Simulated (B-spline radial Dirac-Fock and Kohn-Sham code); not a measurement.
**Photoabsorption cross section of Db⁴⁺ by shell**

System: the Db⁴⁺ ion, configuration [Rn] 5f14 6d1 (predicted ground configuration).

Input of the calculation (task.json; shells as n, l, electrons):

```json
{"items": [{
  "Z": 105,
  "q": 4,
  "cfg": [[1, 0, 2], [2, 0, 2], [2, 1, 6], [3, 0, 2], [3, 1, 6], [3, 2, 10], [4, 0, 2], [4, 1, 6], [4, 2, 10], [4, 3, 14], [5, 0, 2], [5, 1, 6], [5, 2, 10], [5, 3, 14], [6, 0, 2], [6, 1, 6], [6, 2, 1]],
  "A": 268,
  "rrms": 5.9599,
  "do": ["binding", "quiet", "photo"],
  "hv": [44.4, 62.9, 82.9, 171.0, 432.0, 511.0, 669.0, 1790.0, 3100.0, 4380.0, 5560.0, 8230.0, 9300.0, 12000.0, 13200.0, 21300.0, 21700.0, 32400.0, 51800.0, 52900.0, 65200.0, 114000.0, 126000.0, 152000.0]
}]}
```

Run with: `python xray_run.py task.json out`

Level of theory: the independent-particle Dirac-Slater model, thresholds from Dirac-Fock; a B-spline atomic structure program.

Computed thresholds (eV): K 160773.1, L1 31933.5, L2 30915.0, L3 23439.3, M1 8504.4, M2 8035.7, M3 6242.1, M4 5528.8, M5 5201.9, N1 2403.9, N2 2182.7, N3 1681.4, N4 1338.1, N5 1251.9, N6 798.9, N7 775.0, O1 621.5, O2 526.0, O3 393.1, O4 252.7, O5 233.0, O6 71.79, O7 68.54, P1 135.0, P2 102.0, P3 77.22, P4 43.58, P5 42.20.

```csv
photon energy (eV),total (b),K (%),L (%),M (%),N (%),O (%),P (%)
62.9,451300,–,–,–,–,–,100.0
82.9,1.812e+07,–,–,–,–,94.6,5.4
171,7.986e+06,–,–,–,–,94.3,5.7
432,1.001e+06,–,–,–,–,92.1,7.9
511,1.029e+06,–,–,–,–,94.0,6.0
669,994100,–,–,–,–,95.7,4.3
1790,1.579e+06,–,–,–,83.9,15.4,0.7
3100,492000,–,–,–,82.6,16.5,0.9
4380,220900,–,–,–,81.4,17.4,1.2
5560,384700,–,–,67.4,26.3,5.8,0.4
8230,174700,–,–,72.3,22.1,5.2,0.5
9300,134300,–,–,73.4,21.1,5.0,0.5
12000,71080,–,–,73.3,21.0,5.1,0.6
13200,55950,–,–,73.3,21.0,5.2,0.6
21300,16620,–,–,73.2,20.8,5.3,0.7
21700,15850,–,–,73.2,20.8,5.3,0.7
32400,20720,–,72.8,19.9,5.6,1.5,0.2
51800,6378,–,73.8,19.1,5.4,1.5,0.2
52900,6044,–,73.8,19.1,5.4,1.5,0.2
65200,3529,–,74.1,18.9,5.3,1.4,0.2
114000,820.6,–,74.4,18.6,5.3,1.4,0.3
126000,631.2,–,74.4,18.6,5.3,1.4,0.3
152000,386.4,–,74.5,18.5,5.3,1.5,0.3
```

Run: 8.7 s of CPU time on 1 thread of Intel(R) Xeon(R) 6975P-C (shared host), peak memory 0.51 GiB.
